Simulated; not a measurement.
The numbers below are computed, except where a source is named.
Task: Isoelectronic series with 22 electrons, each ion in its NIST ground configuration. Code: a radial shooting solver on a logarithmic mesh with Libxc functionals. Model: scalar-relativistic Kohn-Sham, SCAN, spin-polarised, spherical densities, finite nucleus; open shells are filled with parallel spins first (spin-orbit coupling, left out, can overturn this in heavy ions); meta-GGA in the generalised Kohn-Sham scheme; Fermi nuclear charge, rms radius of each element as measured or else 0.836 A^(1/3) + 0.57 fm. Total energies (hartree) and mean radii <r> (bohr):

ion    configuration  E (hartree)   3d up  3p down   3p up
Zn8+        [Ar] 3d4  -1773.32092  0.6439   0.6550  0.6485
Sr16+       [Ar] 3d4  -3053.11134  0.4209   0.4570  0.4535
Pd24+       [Ar] 3d4  -4704.01985  0.3154   0.3503  0.3482
Sm40+       [Ar] 3d4   -9188.2085  0.2106   0.2372  0.2363
Yb48+       [Ar] 3d4  -12070.1591  0.1805   0.2034  0.2027
Pt56+       [Ar] 3d4  -15423.8672  0.1577   0.1775  0.1770
Rn64+       [Ar] 3d4  -19296.4047  0.1399   0.1569  0.1565
Pu72+       [Ar] 3d4  -23751.5264  0.1256   0.1402  0.1398
No80+       [Ar] 3d4  -28878.7717  0.1137   0.1262  0.1259
Ds88+       [Ar] 3d4  -34801.0678  0.1038   0.1143  0.1141

Estimate the row of Xe32+ ([Ar] 3d4).

Result: E (hartree) -6742.00991; 3d up 0.2526; 3p down 0.2834; 3p up 0.2820.

Cost: 11 timed runs behind this took 0.15 to 0.19 s of wall time each (median 0.16 s), on one thread (processor not recorded).
